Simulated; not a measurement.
Coupled-cluster diagnostics for the cluster Ti2B2.

Geometry of the singlet (r2SCAN-D4/def2-SVP):

```xyz
4

Ti   -0.950    0.830    0.549
Ti   -0.516   -0.509   -1.169
B     0.429   -0.774    0.711
B     1.037    0.453   -0.091
```

Correlated methods freeze 12 core orbitals; core or outer-core shells of Ti are correlated, in sets that lack core-valence functions. The geometry of the singlet was relaxed on an unsound state (restricted singlet, unstable towards broken spin symmetry at other levels and untested here). At PBE0-D4/def2-TZVP a quintet of charge 0 lies 0.94 eV below the restricted singlet, each at its own geometry. The structure comes from a short search, and lower isomers may exist.

Problem. Estimate the CCSD(T) correlation energy, the shares of MP2 and (T), T1 and the reference's ⟨S²⟩ for: charge 0, singlet, own geometry in def2-TZVPP; and the rough time on 4 threads of Arm Neoverse V1 on a shared host.

Solution. 
| state | basis | correlation (eV) | MP2 share (%) | (T) share (%) | T1 | ⟨S²⟩ (pure) | wall time | remarks |
| --- | --- | --- | --- | --- | --- | --- | --- | --- |
| charge 0, singlet, own geometry | def2-TZVPP | -33.185 | 86.6 | 11.2 | 0.143 | 0.00 (0.00) | 4.2 min | large T1 (0.143), restricted SCF unstable |
Customary marks for T1 are 0.02 (closed shells), 0.045 (open shells) and about 0.05 (3d metals). T1 exceeds 0.02 in 1 of 1 rows and 0.045 in 1; the higher it lies, the less the single-reference result can be trusted.
